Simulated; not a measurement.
A set of 12 reactions (redistribution), with CCSD(T)/CBS values in kJ/mol:

```
                                                                                                                   reaction     ΔE
                                    `[OH][GeH2][GeH3]` + `O[SiH2]N[SiH](O)F` → `[OH][GeH]([OH])[GeH3]` + `O[SiH](F)N[SiH3]`   68.1
                                                                                    `BOB` + `B/C=C/CO` → `B/C=C/B` + `BOCO`  126.8
                                            `FB([SiH3])[SeH]` + `O[SiH](F)N[SiH3]` → `O[SiH]([SiH3])N[SiH3]` + `FB(F)[SeH]`   16.4
                      `[CH3][Al]([NH2])[SiH2][SiH3]` + `[NH2][Cd][NH2]` → `[NH2][Al]([NH2])[SiH2][SiH3]` + `[CH3][Cd][NH2]`  -80.6
                                         `O[Si@@H](F)N[Si@@H](O)F` + `C[SiH](N)O` → `N[SiH](O)F` + `C[Si@H](O)N[Si@@H](O)F`   -6.3
                                                      `F[SiH2]OC[SeH]` + `CC#C[SiH2]Cl` → `F[SiH2]C#C[SiH2]Cl` + `COC[SeH]`  138.3
`CC[N](C)[Ge]([Cl])([Cl])[Cl]` + `[NH2][Hf]([Cl])([Cl])[Cl]` → `[NH2][Ge]([Cl])([Cl])[Cl]` + `CC[N](C)[Hf]([Cl])([Cl])[Cl]`   -6.2
                                                `[CH3][SnH]([OH])[F]` + `Cl[SiH2]Br` → `[CH3][SnH]([OH])[Br]` + `F[SiH2]Cl`  -95.4
                                                           `[CH3][AlH][SiH2]S` + `O=CBF` → `[CH3][AlH][CH]=O` + `FB[SiH2]S`   40.8
                                                `F[CH2][AlH][GeH3]` + `C[S][GeH3]` → `[GeH3][S][GeH3]` + `[CH3][AlH][CH2]F`  -75.3
                                                      `[CH3][AlH][SiH2]Br` + `BS[SiH3]` → `[CH3][AlH][SiH2]S[SiH3]` + `BBr`   21.8
                                                                      `CB(S)CCl` + `B[SiH](O)F` → `BB(C)CCl` + `O[SiH](F)S`    7.5
```

Gas-phase electronic energies from the program, PBE0-D4/def2-TZVP geometries. CCSD(T)/CBS adds triple-zeta CCSD(T) − MP2 to the extrapolated MP2 energy (def2 sets, frozen cores). This one scheme is used for every species. Double bonds are as drawn, so ΔE can hold a change between cis and trans. Functionals use def2-TZVPP. B3LYP here is the variant with VWN-RPA as its local correlation; programs differ in this. Elements past krypton have def2 core potentials. For Br, Cd, Ge, Hf, Se, Sn outer-core shells are correlated without core-valence functions, which leaves a few kJ/mol of doubt a bond. Scalar relativity is left out up to krypton. Each species was taken in one conformer, which may not be the lowest. Close contacts that the SMILES don't draw, and that count in the energies: Br···Al 2.67 Å in `[CH3][AlH][SiH2]Br`; H···Al 1.98 Å in `[CH3][AlH][SiH2]S[SiH3]`.

**Question.** Give the mean, mean absolute and largest difference (level minus CCSD(T)/CBS, kJ/mol) for: r2SCAN-D4, ωB97X-V, PBE, r2SCAN, PBE0, B3LYP, HF/def2-TZVPP, MP2/def2-TZVPP, SCS-MP2/def2-TZVPP, CCSD/def2-TZVPP, HF/def2-QZVPP, MP2/def2-QZVPP, MP2/CBS(def2), CCSD/CBS(def2). (An estimate is asked.)

**Answer.** The program gave:
| level | mean | mean absolute | largest |
| --- | --- | --- | --- |
| r2SCAN-D4 | -0.8 | 2.8 | -6.6 |
| ωB97X-V | -0.4 | 2.4 | -6.8 |
| PBE | 0.4 | 6.1 | -11.8 |
| r2SCAN | -0.5 | 2.9 | -6.7 |
| PBE0 | 0.3 | 3.5 | -10.7 |
| B3LYP | 0.5 | 2.9 | 12.6 |
| HF/def2-TZVPP | -0.2 | 5.4 | -14.7 |
| MP2/def2-TZVPP | -1.6 | 3.3 | -9.3 |
| SCS-MP2/def2-TZVPP | -1.5 | 2.4 | -5.9 |
| CCSD/def2-TZVPP | -1.0 | 1.7 | -4.2 |
| HF/def2-QZVPP | 0.1 | 5.8 | -14.2 |
| MP2/def2-QZVPP | -0.8 | 2.9 | -9.3 |
| MP2/CBS(def2) | -0.3 | 2.9 | -8.8 |
| CCSD/CBS(def2) | 0.4 | 1.4 | 2.5 |

The largest T1 diagnostic in the set is 0.015, for `O=CBF` (customary mark 0.02).

CCSD(T)/CBS is a level of theory with its own doubt, and the functionals carry their triple-zeta basis error, so these figures describe this set and don't rank the functionals.

Wall times of runs on species here (4 to 16 atoms): PBE0-D4/def2-TZVPP single point (47 runs), 1 to 14 s each on 2 to 4 threads, plus one NVIDIA H100 GPU for 7 of the runs; r2SCAN-D4/def2-TZVPP single point (47 runs), 1.6 to 13 s each on 2 to 4 threads, plus one NVIDIA H100 GPU for 7 of the runs; MP2/def2-QZVPP single point (43 runs), 3 to 60 s each on 2 to 4 threads, plus one NVIDIA H100 GPU for 8 of the runs; CCSD(T)/def2-QZVPP single point (4 runs), 13 to 71 s each on 2 to 4 threads, plus one NVIDIA H100 GPU for 2 of the runs; CCSD(T)/def2-TZVPP single point (47 runs), 3.2 s to 14 min each on 2 to 4 threads, plus one NVIDIA H100 GPU for 9 of the runs; PBE0-D4/def2-TZVP vibrational analysis (33 runs), 18 s to 4.1 min each on 2 to 4 threads, plus one NVIDIA H100 GPU for 2 of the runs. They ran on various AMD EPYC, Arm Neoverse and Intel Xeon processors (where recorded). Some hosts and some GPUs were shared, so the times are rough. The program was a development build.
